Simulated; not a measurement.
Neutral thorium, configuration [Rn] 6d3 7s1 (not the ground configuration). Calculated with a radial shooting solver on a logarithmic mesh with Libxc functionals: non-relativistic Kohn-Sham, PBE, spin-polarised, spherical densities, point nucleus; open shells are filled with parallel spins first (spin-orbit coupling, left out, can overturn this in heavy ions); relativity is left out, which matters for an element this heavy.

Local quantities along the radius. ELF = 1/(1 + alpha^2) is the electron localisation function; alpha = (tau - tau_W)/tau_unif compares the Pauli kinetic energy density with that of the uniform gas (summed over spins); -r V(r) is the screened charge that the Kohn-Sham potential of spin up presents (atomic units).

r (bohr)	ELF	alpha	-r V(r)
0.0005596	0.999	0.02292	89.72
0.0006567	0.999	0.02346	89.66
0.0007769	0.999	0.02415	89.60
0.0009117	0.999	0.02495	89.52
0.00107	0.999	0.02593	89.43
0.001256	0.999	0.02712	89.32
0.001485	0.999	0.02867	89.19
0.001743	0.999	0.03052	89.05
0.002045	0.999	0.03284	88.87
0.0024	0.999	0.03581	88.67
0.002839	0.998	0.03985	88.42
0.003332	0.998	0.04494	88.14
0.00391	0.997	0.05175	87.82
0.004625	0.996	0.06162	87.42
0.005428	0.994	0.07493	86.97
0.00637	0.991	0.09416	86.46
0.007475	0.985	0.1228	85.86
0.008842	0.972	0.1698	85.14
0.01038	0.945	0.2414	84.35
0.01218	0.887	0.3572	83.44
0.01429	0.773	0.5423	82.40
0.0169	0.590	0.8331	81.16
0.01984	0.424	1.165	79.82
0.02328	0.339	1.396	78.30
0.02732	0.354	1.351	76.62
0.03232	0.465	1.073	74.66
0.03792	0.604	0.8097	72.57
0.0445	0.694	0.6637	70.26
0.05264	0.699	0.6558	67.57
0.06178	0.611	0.7982	64.77
0.0725	0.466	1.071	61.72
0.08508	0.384	1.268	58.46
0.1006	0.447	1.112	54.86
0.1181	0.593	0.8282	51.26
0.1386	0.678	0.6897	47.49
0.1626	0.618	0.7870	43.59
0.1924	0.408	1.204	39.38
0.2258	0.322	1.452	35.35
0.2649	0.478	1.046	31.44
0.3134	0.682	0.6821	27.44
0.3678	0.722	0.6199	23.85
0.4316	0.589	0.8350	20.55
0.5065	0.331	1.423	17.55
0.5992	0.299	1.530	14.77
0.7031	0.566	0.8757	12.50
0.8251	0.718	0.6264	10.41
0.9683	0.623	0.7783	8.517
1.145	0.350	1.363	6.786
1.344	0.260	1.688	5.420
1.577	0.460	1.084	4.388
1.851	0.690	0.6699	3.512
2.19	0.695	0.6619	2.727
2.57	0.551	0.9022	2.122
3.016	0.393	1.243	1.658
3.567	0.332	1.419	1.312
4.186	0.357	1.343	1.076
4.912	0.395	1.236	0.8688
5.765	0.396	1.235	0.6818
6.819	0.338	1.400	0.5495
8.003	0.237	1.796	0.4840
9.391	0.122	2.682	0.4139
11.02	0.041	4.836	0.3008
13.04	0.008	11.37	0.1774

On this mesh the ELF has minima near r = 0.023, 0.085, 0.23, 0.60, 1.3, 3.6 bohr, which separate the shells, and maxima near 0.053 (0.70), 0.14 (0.68), 0.37 (0.72), 0.83 (0.72), 2.2 (0.70), 5.8 (0.40).

Self-consistent cycle (total energy in hartree, residual of the potential): 1: -24363.11369, 5e+00; 2: -24363.47717, 3e+00; 3: -24363.65808, 4e-01; 4: -24363.65966, 5e-02; 5: -24363.65979, 3e-03; 6: -24363.65979, 2e-04; 7: -24363.65979, 8e-05; 8: -24363.65979, 6e-05; 9: -24363.65979, 2e-06; 10: -24363.65979, 2e-06; 11: -24363.65979, 3e-07; 12: -24363.65979, 1e-08.

The calculation behind this took 0.33 s of wall time on one thread (processor not recorded).
